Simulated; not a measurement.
System: GaO$_{2}$H$_{5}$, charge 0, singlet. GaO2H5 (SMILES O.[OH][GaH2]).
B3LYP-D3(BJ)/def2-TZVP minimum from the program:
```
Ga
O 1 1.8537
H 2 0.9609 1 114.57
H 1 1.5652 2 115.74 3 -11.91
H 1 1.5655 4 127.96 2 -158.55
O 1 2.1948 4 105.40 5 -114.72
H 6 0.9652 1 114.83 4 136.77
H 6 0.9800 7 107.38 1 -93.91
```
Charge 0, spin multiplicity 1.

Atomisation energy term by term, kcal/mol (programs: the program). Radicals and triplets start from unrestricted determinants; spin-orbit coupling is neglected. Cores are frozen in correlated methods (noble-gas shells, and filled d and f shells in the p block). No relativity. CBS(X,Y): correlation extrapolated as X^-3, Hartree-Fock from the larger set. A bracket is a step between two methods taken in the basis named. Where a partner has so few electrons that a lower coupled-cluster level is exact, that level stands in.

```tsv
term	basis	kcal/mol
Hartree-Fock	cc-pVQZ	398.34
CCSD correlation	CBS(cc-pVTZ,cc-pVQZ)	175.06
(T)	CBS(cc-pVTZ,cc-pVQZ)	9.72
CCSDT(Q) - CCSD(T)	cc-pVDZ	0.85
sum: De		584.0
```
